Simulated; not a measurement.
Geometry (Å), basis cc-pVTZ:
```xyz
17

C      2.50817    -0.19320     0.04711
C      1.13016    -0.77634    -0.17599
C      0.06625     0.04602    -0.26578
C      0.03362     1.57138    -0.19858
C     -1.31964    -0.55134    -0.44511
C     -2.17957    -0.52491     0.82789
H      2.93153    -0.58700     0.98178
H      3.19549    -0.53498    -0.73929
H      2.62192     0.91625     0.09952
H     -0.41337     2.00748    -1.10620
H      1.03140     2.00055    -0.08887
H     -0.57021     1.94828     0.64034
H     -1.87478    -0.03163    -1.24630
H     -1.18097    -1.58928    -0.75653
H     -2.32885     0.49585     1.19301
H     -1.67411    -1.08905     1.61624
H     -3.17198    -0.96612     0.66906
```

Output of a run of the program:

```
WARN dft: RAYON_NUM_THREADS=12 ignored (pool sized by the plan → 12); use --threads N
Functional definition: HF
integrals: 0.48 GiB planned
648 factors; integrals over basis functions are off by at most 9.7e-1 eV
0.72 GiB of device memory are held for the factors and their scratch space
mean field: 1.22 GiB planned
mean field evaluation 1: about -6351.7857 eV, gradient 3.5e1 eV
mean field evaluation 2: about -6355.2551 eV, gradient 1.5e1 eV
mean field evaluation 4: about -6355.9527 eV, gradient 1.4e0 eV
mean field evaluation 8: about -6355.9621 eV, gradient 2.1e-6 eV
mean field -6355.96211750 eV, -233.5772995921 hartree, gradient 2.1e-6 eV, S^2 0.000000; 0 other end points of the search recorded, 0 dependent functions left out
6 core orbitals not correlated
816 factors; their error is unknown
reference -6355.96211750 eV, -233.5772995921 hartree; 18, 18 occupied and 310, 310 virtual orbitals, 816 factors
second order -28.60146342 eV of doubles, -0.00000000 eV of singles
Total energy: -6384.56358091 eV, -234.6283839859 hartree
```

Question: Write an input that produces this run.

Answer: One answer among several that fit: 
```yaml
crystal:
  periodic: [false, false, false]
  atoms:
    - {symbol: C, position_ang: [2.50816554, -0.19319897, 0.04710574]}
    - {symbol: C, position_ang: [1.13015895, -0.77633961, -0.17599021]}
    - {symbol: C, position_ang: [0.06625295, 0.04601979, -0.26577777]}
    - {symbol: C, position_ang: [0.03361950, 1.57137540, -0.19857788]}
    - {symbol: C, position_ang: [-1.31964331, -0.55133792, -0.44511142]}
    - {symbol: C, position_ang: [-2.17956736, -0.52491130, 0.82789127]}
    - {symbol: H, position_ang: [2.93153336, -0.58700177, 0.98177660]}
    - {symbol: H, position_ang: [3.19548690, -0.53497966, -0.73929011]}
    - {symbol: H, position_ang: [2.62192210, 0.91625286, 0.09952466]}
    - {symbol: H, position_ang: [-0.41336947, 2.00747596, -1.10620179]}
    - {symbol: H, position_ang: [1.03140349, 2.00055135, -0.08887362]}
    - {symbol: H, position_ang: [-0.57021395, 1.94828076, 0.64034001]}
    - {symbol: H, position_ang: [-1.87478179, -0.03162790, -1.24630142]}
    - {symbol: H, position_ang: [-1.18096594, -1.58928177, -0.75652625]}
    - {symbol: H, position_ang: [-2.32884773, 0.49585476, 1.19301185]}
    - {symbol: H, position_ang: [-1.67410883, -1.08904923, 1.61624367]}
    - {symbol: H, position_ang: [-3.17197554, -0.96611977, 0.66905782]}
basis:
  gaussian:
    orbitals: cc-pVTZ
    fitting: {mean_field: def2-universal-jkfit, correlation: cc-pVTZ-RIFIT.json}
total_charge: -1
magnetization: {spin_polarized: false}
correlation: {method: mp2, electrons: outside_noble_gas}
``` A basis named .json is the Basis Set Exchange file of that set.

Keys are those of the program.
